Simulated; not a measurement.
The numbers below are computed, except where a source is named.
Effect of the nuclear size on the radium ion Ra+, [Rn] 7s1. Code: a radial shooting solver on a logarithmic mesh with Libxc functionals. Model: Dirac Kohn-Sham, PBE, spin-unpolarised, spherical densities, finite nucleus; Fermi nuclear charge, rms radius 5.7211 fm. The rms radius is varied about that value; shifts are against it.

rms radius (fm)  total energy shift (eV)  density at nucleus (e/bohr^3)  1s1/2 shift (meV)  2s1/2 shift (meV)  6s1/2 shift (meV)  6p1/2 shift (meV)  7s1/2 shift (meV)  7p1/2 (empty) shift (meV)
4.9831                             -59.4                      4.758e+06             -23300              -3760              -8.82              0.806             -0.972                      0.288
5.3035                             -34.1                      4.609e+06             -13400              -2160              -5.06              0.462             -0.558                      0.165
5.7211                                 0                      4.434e+06              0.000              0.000              0.000              0.000              0.000                      0.000
6.0014                              23.6                      4.327e+06               9250               1490               3.50             -0.319              0.386                     -0.114
7.0255                               114                      3.991e+06              44800               7240               17.0              -1.54               1.87                     -0.554

Slopes of the eigenvalues against <r^2> in GHz/fm^2, as finite differences over the two radii next to the reference (eigenvalue slopes, not the field-shift constants of lines): 1s1/2 693000, 2s1/2 112000, 6s1/2 262, 6p1/2 -24.0, 7s1/2 28.9, 7p1/2 (empty) -8.58.

Timing: 5 timed runs behind this needed 0.32 to 0.34 s of wall time each (median 0.32 s), on one thread (processor not recorded).
